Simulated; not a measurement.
Species: Am+. Configuration: [Rn] 5f6 7s2 (not the ground configuration). Calculated with a radial shooting solver on a logarithmic mesh with Libxc functionals: Dirac Kohn-Sham, PBEsol, spin-unpolarised, spherical densities, point nucleus; open shells are shared between the two j in proportion to 2j + 1.

Normalised radial functions P(r) = r R(r) (large component), r in bohr:

| r | 6p1/2 | 6p3/2 | 7s1/2 |
|---|---|---|---|
| 0.0009955 | 0.0133 | 0.0014 | 0.0268 |
| 0.00136 | 0.0175 | 0.0024 | 0.0321 |
| 0.001873 | 0.0235 | 0.0042 | 0.0378 |
| 0.002559 | 0.0317 | 0.0074 | 0.0432 |
| 0.003524 | 0.0435 | 0.0128 | 0.0477 |
| 0.004814 | 0.0594 | 0.0216 | 0.0493 |
| 0.006629 | 0.0816 | 0.0359 | 0.0459 |
| 0.009056 | 0.1094 | 0.0571 | 0.0350 |
| 0.01247 | 0.1423 | 0.0872 | 0.0137 |
| 0.01704 | 0.1720 | 0.1227 | -0.0168 |
| 0.02346 | 0.1839 | 0.1558 | -0.0512 |
| 0.03206 | 0.1529 | 0.1638 | -0.0725 |
| 0.04415 | 0.0530 | 0.1160 | -0.0588 |
| 0.06031 | -0.1030 | -0.0037 | 0.0008 |
| 0.08305 | -0.2397 | -0.1615 | 0.0799 |
| 0.1135 | -0.2056 | -0.2244 | 0.0965 |
| 0.1563 | 0.0651 | -0.0637 | -0.0051 |
| 0.2135 | 0.3352 | 0.2259 | -0.1301 |
| 0.294 | 0.2142 | 0.2891 | -0.0858 |
| 0.4016 | -0.2774 | -0.0736 | 0.1219 |
| 0.5531 | -0.5107 | -0.4553 | 0.1862 |
| 0.7556 | -0.0280 | -0.2540 | -0.0622 |
| 1.041 | 0.7144 | 0.4194 | -0.3073 |
| 1.422 | 0.9610 | 0.8639 | -0.1706 |
| 1.958 | 0.6670 | 0.7749 | 0.2619 |
| 2.674 | 0.2785 | 0.4168 | 0.5860 |
| 3.683 | 0.0651 | 0.1333 | 0.5851 |
| 5.032 | 0.0080 | 0.0240 | 0.3415 |
| 6.929 | 0.0004 | 0.0018 | 0.1110 |
| 9.466 | 0.0000 | 0.0001 | 0.0187 |

6p1/2: eigenvalue -41.534 eV, 4 radial nodes at r = 0.0495, 0.147, 0.340, 0.764 bohr, <r> = 1.53 bohr, 90 % of the charge inside 2.20 bohr. 6p3/2: eigenvalue -30.295 eV, 4 radial nodes at r = 0.0598, 0.168, 0.383, 0.861 bohr, <r> = 1.77 bohr, 90 % of the charge inside 2.56 bohr. 7s1/2: eigenvalue -10.417 eV, 6 radial nodes at r = 0.0145, 0.0601, 0.155, 0.337, 0.712, 1.63 bohr, <r> = 3.51 bohr, 90 % of the charge inside 5.04 bohr.

The calculation behind this took 0.22 s of wall time on one thread (processor not recorded).
